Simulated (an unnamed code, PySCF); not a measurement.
H$_{7}$BO$_{2}$Si$_{2}$, singlet, geometry from GFN2-xTB, with bond 6-4 at 1.4 times its length. Base run: CASSCF(2,2)/6-31G (PySCF).

PySCF was given this input:
```python
from pyscf import gto, scf, mcscf
import numpy

mol = gto.M(
    atom='''
B    -0.92020316    0.18484360    0.58092691
H    -1.80966207    0.20484136    1.35984975
O     0.11359493   -0.63239614    0.75520994
Si    1.01069478   -1.75604023    1.47499820
H     2.28584961   -1.09744656    1.75585328
H     1.16487807   -3.26745523    0.10258003
H     0.38390378   -2.23249074    2.71126784
O    -0.98433792    0.99855149   -0.46793647
Si   -0.29629621    1.54140216   -1.82843067
H    -0.09648146    2.96869339   -1.57927905
H    -1.29383413    1.26228468   -2.86091199
H     0.97477809    0.88121263   -2.13624699
''',
    basis='6-31g',
    verbose=4,
)

mf = scf.RHF(mol)
mf.kernel()
mc = mcscf.CASSCF(mf, 2, 2)
mc.fix_spin_(ss=0.0)
mc.kernel()
occ = numpy.linalg.eigvalsh(mc.fcisolver.make_rdm1(mc.ci, mc.ncas, mc.nelecas))[::-1]
ss = mc.fcisolver.spin_square(mc.ci, mc.ncas, mc.nelecas)[0]
print('natural occupations', occ.round(4), ' <S^2>', round(ss, 4))
```

Programs used: unnamed code, PySCF; a row that names a program was run with it.

The base run was repeated with changes; each row names its change, and settings that it needs were set with it.

| change | ΔE vs base (mEh) | natural occupations | <S^2> of the state | outcome |
|---|---|---|---|---|
| base | 0.000 | 1.92 0.08 | 0.00 | converged |
| solver = newton | 0.000 | 1.92 0.08 | 0.00 | converged |
| conv_tol = 1e-5 | 0.000 | 1.92 0.08 | 0.00 | converged |
| active space = 8 electrons, 7 orbitals | - | - | - | not converged |
| code = unnamed | 0.023 | - | - | converged |
| state_average = 2 states | [?] | - | - | converged |
| code = unnamed; correction = SC-NEVPT2, all electrons | -389.3 | - | - | converged |
| fix_spin_ = off | 0.000 | 1.92 0.08 | 0.00 | converged |
| orbitals = fixed (CASCI) | [?] | 1.98 0.02 | 0.00 | converged |
| correction = SC-NEVPT2 | -389.3 | 1.92 0.08 | 0.00 | converged |
| orbitals = fixed (CASCI); correction = SC-NEVPT2 | [?] | 1.98 0.02 | 0.00 | converged |

Q: What belongs in the gaps?

A: 
- state_average = 2 states, ΔE vs base (mEh): 29.233
- orbitals = fixed (CASCI), ΔE vs base (mEh): 20.490
- orbitals = fixed (CASCI); correction = SC-NEVPT2, ΔE vs base (mEh): -384.0

Active orbitals are taken around the Fermi level unless the row says otherwise; CASSCF can end in different local minima, and two programs can end on different orbitals. State-averaged rows give the lowest state.
